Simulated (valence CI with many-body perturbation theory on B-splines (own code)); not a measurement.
Results of a calculation; reference values are marked as such.
Lr89+ in three bases

Level of theory: configuration interaction combined with many-body perturbation theory (CI+MBPT): four valence electrons over a frozen Dirac-Fock core [Ne], radial functions for each j: 9 s, 9 p, 8 d, 6 f, 3 g, 1 h, with the one-electron correlation potential Σ1 (screened to all orders), the two-electron term Σ2, the three-electron term Σ3, Breit, model QED; selected single and double excitations, second order for the rest, scaled by the run's own slope (own B-spline code, finite nucleus).

The last digits are not significant, and no measured levels were compared; by estimate large intervals hold to a few tenths of a per cent, small ones and those within an open d or f shell to about a per cent.

The reference run has the lowest level (3s^2 3p1/2^2) J=0 and an ionisation energy of 15349.4 eV. Its largest variational space holds 20000 state functions.

Levels are named by their leading jj configuration (3d3/2^4 stands for four electrons in 3d with j = 3/2), which in mixed levels can hold well under half, so a name can repeat and another be missing.

Changed runs:
A. basis 6 s, 6 p, 5 d, 3 f, 1 g
B. basis 5 s, 5 p, 4 d, 2 f

Excitation energies of the reference run in Ry, and shifts in cm⁻¹:

```tsv
Level	Reference	A	B
(3s^2 3p1/2 3p3/2) J=1	137.14	-52	-360
(3s^2 3p1/2 3p3/2) J=2	138.05	+94	+96
(3s 3p1/2^2 3p3/2) J=2	159.01	-93	-471
(3s 3p1/2^2 3p3/2) J=1	161.37	-1.0	-147
(3s^2 3p1/2 3d3/2) J=2	161.78	+183	+249
(3s^2 3p1/2 3d3/2) J=1	167.86	+410	+1284
(3s 3p1/2^2 3d3/2) J=1	184.23	+41	-113
(3s 3p1/2^2 3d3/2) J=2	185.13	+167	+344
(3s^2 3p1/2 3d5/2) J=2	191.42	+239	+491
(3s^2 3p1/2 3d5/2) J=3	191.72	+395	+985
(3s 3p1/2^2 3d5/2) J=3	213.36	+182	+236
(3s 3p1/2^2 3d5/2) J=2	215.05	+361	+975
Ionisation energy (eV)	15349.4	-0.024	-0.13
```

Cost: 3 timed runs behind this took 8.6 to 25 s of wall time each, on one thread of Arm Neoverse V2. The hosts were shared, so the times are rough.
